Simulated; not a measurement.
Input:

```yaml
crystal:
  periodic: [false, false, false]
  atoms:
    - { symbol: Ge, position_ang: [0.0, 0.0, 0.0] }
    - { symbol: Cl, position_ang: [0.0, 0.0, 2.57] }
    - { symbol: F, position_ang: [1.5842, 0.0, -0.5594] }
    - { symbol: F, position_ang: [-0.7913, 1.3709, -0.5594] }
    - { symbol: O, position_ang: [-0.8337, -1.4443, -0.5894] }
    - { symbol: H, position_ang: [-1.2883, -1.91, 0.183] }
    - { symbol: "N", position_ang: [1.1535, -1.7516, 0.6969] }
    - { symbol: H, position_ang: [0.7143, -2.7162, 0.68] }
    - { symbol: H, position_ang: [2.1458, -1.6271, 1.048] }
    - { symbol: H, position_ang: [0.8026, -1.2188, 1.8686] }
basis:
  gaussian: { orbitals: def2-SVP }
hamiltonian:
  xc: pbe0
relax:
  f_tol: 0.15
  max_steps: 25
  restrain:
    - { distance: [0, 6], at: 3.11, k: 30.0 }
    - { distance: [9, 1], at: 2.57, k: 30.0 }
    - { distance: [0, 1], at: 2.22, k: 30.0 }
    - { distance: [9, 6], at: 1.06, k: 30.0 }
```

Run as:

```bash
$ dft run input.yaml --threads 4 --pin off --max-ram 5120MiB --backend cpu --events-out ev --progress --plain --runs-dir out
```

Hardware: 4 threads of Arm Neoverse V1 (shared host).

**Question.** Roughly how long does this run take, and how much memory?

**Answer.** 52 s, with a peak of 0.35 GiB, for 17 ionic steps.
